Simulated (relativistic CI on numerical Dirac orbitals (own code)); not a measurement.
Electric-dipole transitions in Pa⁸⁷⁺

These numbers are calculated, not measured: Dirac-Coulomb-Breit CI, separate exchange-only KLI orbitals for each configuration, QED by a radiative potential, unscaled Slater integrals (own radial code, finite nucleus).

Configurations in the expansion (outside the closed core 1s2): 2s2, 2s 2p, 2p2, 2p 3s, 2p 3p, 2s 3s, 2s 3p, 2s 3d, 2s 4s, 2s 4p, 2s 4d, 2s 4f, 3s2, 3s 3p, 3p2. Levels of other configurations are missing.

```
λ vac (nm)             Lower             Upper   A (s⁻¹)        gf  Branching (%)
   0.06001   2s 2p 3P°_2 [5]   2s 4d 3D_3 [43]  1.29e+15  4.86e-01           75.4
   0.06395   2s 2p 3P°_2 [5]   2p 3p 3D_3 [31]  1.00e+15  4.30e-01           91.0
   0.06488   2s 2p 3P°_0 [2]   2s 3d 3D_1 [21]  2.65e+15  5.01e-01           58.6
   0.06499   2s 2p 3P°_1 [3]   2s 3d 3D_2 [22]  4.06e+15  1.29e+00           85.1
   0.08005   2s 2p 3P°_2 [5]   2s 3d 3D_3 [25]  3.93e+15  2.64e+00          100.0
   0.08055   2s 2p 1P°_1 [6]   2s 3d 1D_2 [26]  3.31e+15  1.61e+00           87.6
   0.18949  2s 3p 3P°_1 [13]   2s 4d 3D_2 [42]  3.11e+14  8.37e-01           15.2
   0.22533  2s 3p 3P°_2 [19]   2s 4d 3D_3 [43]  4.16e+14  2.22e+00           24.4
   0.22540  2s 3p 1P°_1 [20]   2s 4d 1D_2 [44]  3.78e+14  1.44e+00           21.9
   0.22657   2s 3d 3D_1 [21]  2s 4f 3F°_2 [46]  7.33e+14  2.82e+00           81.2
   0.22682   2s 3d 3D_2 [22]  2s 4f 3F°_3 [45]  8.08e+14  4.36e+00           89.7
   0.23654   2s 3d 3D_3 [25]  2s 4f 3F°_4 [47]  8.27e+14  6.25e+00           96.5
   0.23760   2s 3d 1D_2 [26]  2s 4f 1F°_3 [48]  7.34e+14  4.35e+00           86.0
   0.28714   2s 2p 3P°_2 [5]      2p2 3P_2 [9]  7.96e+13  4.92e-01           51.6
   0.28910      2s2 1S_0 [1]   2s 2p 1P°_1 [6]  1.04e+14  3.89e-01           98.8
   0.29017   2s 2p 3P°_1 [3]      2p2 1D_2 [8]  7.57e+13  4.78e-01           99.9
   0.29540   2s 2p 1P°_1 [6]      2p2 3P_2 [9]  7.39e+13  4.83e-01           47.9
   0.97228   2s 3s 3S_1 [11]  2s 3p 3P°_2 [19]  1.27e+13  9.01e-01           49.5
   0.98910  2p 3s 3P°_1 [16]   2p 3p 3D_2 [23]  1.12e+13  8.24e-01            1.0
    1.0004  2p 3s 3P°_2 [27]   2p 3p 3D_3 [31]  1.18e+13  1.24e+00            1.1
```

Terms are leading LS components. Brackets give the number of a level in order of energy, since labels repeat. The list gives strong lines, with weight on those to low levels, without lines whose two gauges differ by over a factor of 2.5, among the lowest 48 of 58 levels, so that lines to higher ones, which can be the strongest, are missing. Levels whose partners in the same complex of configurations lie outside the list can be far off, and so can their lines. Rates are taken at the computed energies, electric ones in the length gauge.

At this charge energies of transitions that change n are usually good to better than 1 %, and those within a shell (Δn = 0) to a few per cent.

Q: From the table, what is the radiative lifetime of 2s 4d 3D_3?

A: The listed rates from this level add up to about 1.70e+15 s⁻¹, 100 % of its decay; with all channels τ = 5.86e-16 s.

LS names give the leading component of a level, which can be under half, so a name can repeat, a term be missing and a line seem to break the LS rules.

Time and hardware: the calculation behind this took 0.88 s (wall time) on one thread (processor not recorded).
